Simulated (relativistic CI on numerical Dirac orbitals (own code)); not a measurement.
Sensitivity of the levels of Pa LIV to α and to the nuclear radius

Calculated at this level of theory: Dirac-Coulomb-Breit CI, separate exchange-only KLI orbitals for each configuration, derivatives by finite differences, unscaled Slater integrals, QED left out (own radial code, finite nucleus).

CI space (outside the closed core [Ar] 3d10): 4s2.4p6.4d2, 4s2.4p6.4d.4f, 4s2.4p5.4d3, 4s.4p6.4d2.4f, 4s2.4p6.4f.5s, 4s2.4p6.4f2, 4s.4p6.4f3, 4p6.4d4, 4p5.4d5. Double excitations out of closed p, d and f shells are left out; levels of such configurations are missing from the list, as are those of other unlisted configurations, and high levels can miss mixing partners.

With x = (α/α₀)² − 1 an excitation energy changes as ω = ω₀ + qx; K = 2q/ω₀ is the relative enhancement. Terms are leading LS components, so labels can repeat. The field-shift factor is F = δν/δ⟨r²⟩ for the transition from the lowest level.

Lowest level 4s2.4p6.4d2 3F_2.

```csv
Level,ω₀ (cm⁻¹),q (cm⁻¹),K,F (GHz/fm²)
4s2.4p6.4d2 3P_0,95936,7724,0.161,1.08
4s2.4p6.4d2 3F_3,439622,469100,2.13,32.5
4s2.4p6.4d2 3P_2,483103,468800,1.94,33.3
4s2.4p6.4d2 3P_1,500093,471400,1.89,33.7
4s2.4p6.4d2 1G_4,502499,471200,1.88,33.7
4s2.4p6.4d2 3F_4,914954,936600,2.05,65.5
4s2.4p6.4d2 1D_2,948581,940600,1.98,66.4
4s2.4p6.4d2 1S_0,1044659,938000,1.8,66.1
4s2.4p5.4d3 3D°_2,1781124,132600,0.149,41.4
4s2.4p5.4d3 5D°_1,1808352,147200,0.163,44.3
4s2.4p5.4d3 5D°_0,1821829,132200,0.145,45.4
4s2.4p5.4d3 3F°_3,1835732,130400,0.142,40.2
4s2.4p5.4d3 5F°_3,2171824,594200,0.547,71.9
```

At this charge energies of transitions that change n are usually good to better than 1 %, and those within a shell (Δn = 0) to a few per cent.
